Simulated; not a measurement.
The gradient vanishes at this geometry of Ge2H4O (point group Cs).

```xyz
7

O      0.7328     0.0225     0.2192
Ge     1.7237    -0.5452    -1.1495
Ge    -1.0414     0.1874     0.2986
H      3.1067    -0.3661    -0.3518
H     -1.5273    -0.7142     1.4428
H     -1.3446     1.6646     0.5888
H     -1.6498    -0.2491    -1.0481
```
Charge 0, spin multiplicity 1.

Question: A frequency calculation with PBE0/def2-TZVP, restricted follows. What does it show?

Answer: Minimum. Modes (cm⁻¹): 76, 114, 227, 468, 631, 639, 751, 834, 869, 876, 919, 1871, 2142, 2168, 2169. Another start of this set ends 3.06 kcal/mol lower at this level (bonds 1 Ge–Ge, 3 Ge–H, 1 Ge–O, 1 H–O; Cs).
